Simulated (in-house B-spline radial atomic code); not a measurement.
Settings and results of a run for Cf²⁺ (with a hole in an inner shell). Computed with a radial B-spline atomic code at the basis-set limit: Dirac-Kohn-Sham PBE0, spherical fractional occupations, Fermi nucleus of rms radius 5.84348 fm.

In the input, a minus or plus after the letter marks the j = l - 1/2 or j = l + 1/2 subshell.

Command:
```bash
python run_scf.py task.json out
```
Settings (nuclear radius in fm, mass in u):
```
Z                98
configuration    1s2 2s2 2p-1 2p+4 3s2 3p6 3d10 4s2 4p6 4d10 4f14 5s2 5p6 5d10 5f10 6s2 6p6 7s1
hamiltonian      dirac
method           pbe0
spin_polarised   False
nucleus          fermi
rms_radius       5.84348
atomic_mass      251.07959
speed_of_light   137.035999084
```

Output (hartree, bohr):
```
 radial grid: 80 intervals, B-splines of order 8, outer radius 60 bohr

 iter        energy (Eh)    residual
    1      -32110.751519    1.24e+00
    2      -32122.184185    9.29e-01
    3      -32142.146579    1.93e-01
    4      -32142.986415    5.61e-02
    5      -32143.092822    3.18e-02
    6      -32143.107637    3.95e-03
    7      -32143.107741    1.33e-03
    8      -32143.107809    5.69e-04
    9      -32143.107819    2.88e-05
   10      -32143.107819    1.28e-06
   11      -32143.107819    3.67e-08

 total energy                    -32143.10782
 kinetic                           40442.5536
 electron-nucleus                 -83936.1667
 Hartree                           11868.2697
 exact exchange                     -124.7221
 exchange-correlation               -393.0424

 first-order corrections (not in the total)
   Gaunt                            48.1342
   retardation                      -5.0638
   frequency dependence             -1.3845
   self-energy                      44.5773
   Uehling                         -12.2886
   Wichmann-Kroll                    0.6977
   recoil                            0.0417

 orbital      occ     eigenvalue          <r>       <r^2>       <1/r>     <1/r^3>       <r^4>       r_max    small
 1s1/2      2.000     -4998.0248     0.012394 0.000217797     137.819           - 1.38692e-07     0.00721  1.48e-01
 2s1/2      2.000      -967.3791    0.0509486  0.00315008     35.5433           - 1.79228e-05     0.04384  3.56e-02
 2p1/2      1.000      -936.1952    0.0408115   0.0021314     35.5559           - 9.98159e-06     0.03064  3.58e-02
 2p3/2      4.000      -742.6289    0.0517796  0.00326928     24.6605     45178.3 2.10295e-05     0.04029  2.95e-02
 3s1/2      2.000      -251.9114     0.132621   0.0203027     12.8871           - 0.000628402      0.1238  1.24e-02
 3p1/2      2.000      -237.9115      0.12383   0.0180347     12.8258           - 0.000522041      0.1139  1.24e-02
 3p3/2      4.000      -191.6152     0.143427   0.0239473     9.90495     11635.1  0.00089848      0.1328  1.05e-02
 3d3/2      4.000      -169.2852     0.122884    0.017723     9.82752     2108.05 0.000552765      0.1013  1.05e-02
 3d5/2      6.000      -160.1302     0.128591   0.0192816     9.27642     1556.24 0.000643592      0.1063  1.00e-02
 4s1/2      2.000       -67.8538     0.285954   0.0924689     5.53931           -   0.0122268       0.274  4.64e-03
 4p1/2      2.000       -61.2215     0.282615   0.0910735     5.44134           -    0.012135      0.2689  4.55e-03
 4p3/2      4.000       -48.6586      0.31981    0.116201     4.44725     3203.39   0.0195997      0.3045  3.83e-03
 4d3/2      4.000       -38.0113     0.313112     0.11292     4.28197     553.485    0.019519      0.2906  3.63e-03
 4d5/2      6.000       -35.7169     0.323962    0.120649      4.0878     396.761   0.0222021      0.3007  3.46e-03
 4f5/2      6.000       -21.4318     0.306967    0.109561     3.84922     102.864   0.0208458      0.2513  3.12e-03
 4f7/2      8.000       -20.7895     0.312234    0.113198     3.77522     95.2937   0.0221762      0.2557  3.04e-03
 5s1/2      2.000       -16.2521     0.583577     0.38085     2.50466           -    0.202561      0.5587  1.58e-03
 5p1/2      2.000       -13.4828     0.600876     0.40559     2.39821           -    0.233722      0.5698  1.49e-03
 5p3/2      4.000       -10.2642     0.678823    0.517274     2.02114     809.975    0.380973      0.6408  1.22e-03
 5d3/2      4.000        -6.1227     0.742134    0.625471     1.80724     119.665    0.587584      0.6781  1.01e-03
 5d5/2      6.000        -5.6297     0.769192    0.671889     1.72989     84.1433    0.679621      0.7008  9.51e-04
 5f5/2      4.286        -1.0039      1.07791     1.40719     1.23145     11.8322     4.05339      0.8326  5.17e-04
 5f7/2      5.714        -0.9331      1.11117      1.5014     1.19563     10.6113     4.69857      0.8496  4.92e-04
 6s1/2      2.000        -2.9408        1.281     1.83362     1.05046           -     4.83247       1.173  3.88e-04
 6p1/2      2.000        -2.0793      1.41294     2.24357    0.941209           -     7.45862       1.264  3.18e-04
 6p3/2      4.000        -1.5463      1.65607     3.08439    0.778798     123.279     14.2356       1.464  2.29e-04
 7s1/2      1.000        -0.6247       3.2168     11.5269    0.391262           -      191.37       2.885  6.08e-05
```

Cost of the run: 1.3 s on 1 thread of Intel(R) Xeon(R) 6975P-C (shared host).

For the Dirac Hamiltonian the kinetic term is c α·p + (β - 1)c².

Caution: exact exchange at fractional occupations of open shells leaves self-interaction of up to several eV.
